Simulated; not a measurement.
Consider the redistribution: `[NH2][Al]([F])[SiH3]` + `CB(N)P` → `[NH2][Al]([F])[PH2]` + `CB(N)[SiH3]`.

Calculated with an electronic-structure code (gas phase, PBE0-D4/def2-TZVP geometries, no zero-point term in ΔE). CCSD(T)/CBS is the MP2 limit (def2-TZVPP, def2-QZVPP) plus CCSD(T) − MP2 in def2-TZVPP, frozen cores. Functionals use def2-TZVPP. HSE06 is defined as in plane-wave codes. One conformer a species, not always the lowest.

`[NH2][Al]([F])[SiH3]`:

Cartesian coordinates in Å:
```
N 1.176 -1.334 -0.971
Al -0.304 -0.411 -0.738
F -1.516 -0.640 -1.839
Si -0.619 1.154 1.104
H 1.979 -1.278 -0.366
H 1.343 -1.987 -1.719
H -0.844 2.538 0.602
H -1.794 0.778 1.938
H 0.579 1.180 1.990
```

`CB(N)P`:

```xyz
11

C    -1.419   -0.229    0.138
B     0.111   -0.036   -0.170
N     0.898   -1.110   -0.581
P     0.880    1.741   -0.111
H    -2.033    0.500   -0.399
H    -1.787   -1.229   -0.113
H    -1.614   -0.061    1.202
H     1.882   -1.047   -0.776
H     0.521   -2.035   -0.710
H     2.178    1.403    0.353
H     0.384    2.104    1.166
```

`[NH2][Al]([F])[PH2]`:

```xyz
8

N     1.363    0.493    0.754
Al    0.202   -0.617    0.040
F     0.314   -2.208    0.471
P    -1.373   -0.002   -1.539
H     2.090    0.222    1.397
H     1.387    1.486    0.591
H    -1.573    1.260   -0.914
H    -2.410   -0.634   -0.799
```

`CB(N)[SiH3]`:

```xyz
12

C     1.514    0.549   -0.221
B     0.150   -0.232   -0.165
N     0.034   -1.489   -0.753
Si   -1.481    0.546    0.756
H     1.872    0.778    0.788
H     2.310    0.010   -0.746
H     1.385    1.519   -0.714
H    -0.812   -2.033   -0.748
H     0.800   -1.942   -1.227
H    -1.886    1.849    0.151
H    -1.223    0.809    2.202
H    -2.664   -0.364    0.677
```

| level | ΔE (kJ/mol) |
| --- | --- |
| LDA (SPW92) | -7.6 |
| PBE0-D4 | -8.4 |
| CAM-B3LYP-D4 | -9.6 |
| PBE-QIDH | -9.2 |
| PBE | -8.1 |
| BLYP | -9.7 |
| HSE06 | -8.3 |
| CCSD/def2-SVP | -5.8 |

Q: What does CCSD(T)/CBS give? (Estimate.)

A: The calculation gave: -10.8 kJ/mol. The listed levels differ from it by 3.2, 2.4, 1.2, 1.6, 2.7, 1.1, 2.5, 5.0 kJ/mol.

Largest T1 diagnostic among the species: 0.013.

Leaving LDA and LC-ωPBE aside and taking each functional with its dispersion term where it has one, the values, not all of them listed here, spread over 5.3 kJ/mol, from ωB97M-V to revPBE-D4. At CCSD(T), def2-SVP lies +5.0 kJ/mol from the extrapolated value and def2-TZVPP +0.5 kJ/mol.

CCSD(T)/CBS has its own doubt, a few kJ/mol and more with outer-core shells, so smaller differences from it don't rank the levels.

Wall-clock times of runs on species here (8 to 12 atoms): revPBE-D4/def2-TZVPP single point (4 runs), 1.7 to 4 s each; LC-wPBE/def2-TZVPP single point (4 runs), 2 to 4.6 s each; CAM-B3LYP-D4/def2-TZVPP single point (4 runs), 2.7 to 6 s each; B97M-V/def2-TZVPP single point (4 runs), 5.5 to 17 s each; PBE0-D4/def2-TZVP relaxation (4 runs), 14 to 54 s each; CCSD(T)/def2-TZVPP single point (4 runs), 40 s to 12 min each. They ran on 2 threads of various Arm Neoverse and Intel Xeon processors. The hosts were shared, so the times are rough. The program was a development build.
